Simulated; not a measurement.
## Computed against measured: atomisation enthalpy at 298 K

6 molecules of light elements (H to F); the atomisation enthalpy at 298 K in kJ/mol, computed less measured. Shapes, held fixed at every level: PBE0-D4/def2-TZVP. Flexible molecules stand in one conformer, not always the lowest. Thermal terms are harmonic and unscaled (PBE0-D4/def2-TZVP); the spin-orbit lowering of the free atoms is taken from their spectra. Programs: an electronic-structure code. Measured values: Active Thermochemical Tables, CRC Handbook of Chemistry and Physics.

Levels: A = SPW92/def2-TZVPP; B = B2PLYP/def2-TZVPP; C = CCSD(T)/def2-SVP.

```tsv
molecule	from tabulated heats	A	B	C
HOCN (cyanic acid)	1671	+354	-9	-121
C2H3N (isocyanomethane)	2397	+359	-25	-134
C2H4O2 (acetic acid)	3236	+567	-34	-165
CH6N2 (methylhydrazine)	2875	+485	-26	-206
C5H8O2 (SMILES C/C=C/C(=O)OC)	6169	+1019	-60	-272
C5H10O (cyclopentanol)	6256	+941	-82	-270
```

(1) Which level does best on this set, which worst, and which err to one side?

## Answers

(1) 
| level | kind | mean error | mean absolute error | worst case |
| --- | --- | --- | --- | --- |
| SPW92/def2-TZVPP | LDA | +620.8 | 620.8 | C5H8O2 |
| B2PLYP/def2-TZVPP | double hybrid | -39.3 | 39.3 | C5H10O |
| CCSD(T)/def2-SVP | coupled cluster or CI | -194.7 | 194.7 | C5H8O2 |

On this set B2PLYP/def2-TZVPP has the smallest mean absolute error and SPW92/def2-TZVPP the largest. SPW92/def2-TZVPP is too high in 6 of 6; B2PLYP/def2-TZVPP is too low in 6 of 6; CCSD(T)/def2-SVP is too low in 6 of 6. Heats of the atoms come from ATcT where it has them. The levels differ in basis as well as in method. The tabulated value of C2H3N is in doubt (older tables, estimates, or at odds with other calculations) and kept here. Over the 5 molecules whose values aren't doubted the mean absolute errors are A 673.2; B 42.2; C 206.8. For SPW92/def2-TZVPP and B2PLYP/def2-TZVPP and CCSD(T)/def2-SVP the error tends to grow with the atomisation enthalpy. Correlated wave functions converge slowly with the basis. The set is small.

Timing: 24 timed runs behind this (inputs of 4 to 16 atoms) took 0.35 s to 4.3 min of wall time each (median 3.7 s), on 2 to 4 threads of AMD EPYC 7R13 or Intel Xeon Platinum 8488C (where recorded), plus one NVIDIA H100 GPU for 8 of the runs. Of these: CCSD(T)/def2-SVP single point (6 runs), 0.55 to 5.5 s each on 2 to 4 threads, plus one NVIDIA H100 GPU for 2 of the runs; PBE0-D4/def2-TZVP vibrational analysis (6 runs), 14 s to 4.3 min each on 2 to 4 threads, plus one NVIDIA H100 GPU for 2 of the runs. Each time covers all that its run computed. Some hosts and some GPUs were shared, so the times are rough. The program was a development build.
